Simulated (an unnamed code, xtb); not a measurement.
One start, two levels: WO2Cl2, start shape: square pyramidal with the centre at the apex.

```xyz
5

W      0.3425     0.4115     0.5752
Cl    -0.1160     1.4134    -1.7461
Cl    -2.2044     0.1014     0.4364
O      0.1772    -1.4730     1.2155
O      1.8005    -0.4532    -0.4809
```
Charge 0, spin multiplicity 1.

With GFN2-xTB (xtb) the first stationary point (first-order saddle, 119i cm⁻¹; C2v, four-coordinate with largest angles of 163° and 163°, trans Cl/O, Cl/O, probably held by the symmetry of the start) lies 2.41 eV below the start; after following the imaginary mode down by a further 2.45 eV, the intended bonds are there, in a shape that is tetrahedral; point group C2v.

Problem. What does B3LYP (VWN5)/def2-TZVP with def2 ECPs, restricted (unnamed code) give from the same start?

Solution. The same connectivity: the first stationary point (first-order saddle, 243i cm⁻¹; Cs, four-coordinate with largest angles of 160° and 160°, trans Cl/O, Cl/O, probably held by the symmetry of the start) lies 4.41 eV below the start; after following the imaginary mode down by a further 4.09 eV, the intended bonds are there, in a shape that is tetrahedral; point group C2v.
Distances (Å): W1–Cl2 2.274, W1–Cl3 2.274, W1–O4 1.705, W1–O5 1.705; angles (°): Cl2–W1–Cl3 113.2, Cl2–W1–O4 109.1, Cl2–W1–O5 109.1, Cl3–W1–O4 109.1, Cl3–W1–O5 109.1, O4–W1–O5 106.9. Spin–orbit coupling is left out, which matters for heavy atoms. Bonds are judged by distance (1.2 times the sum of covalent radii, 1.32 for bridging hydrogen, 1.5 where pieces are held stiffly; atoms across a flat four-ring of two O, N, S or halogen bridges, and doubly bridged s-block atoms, are not joined).
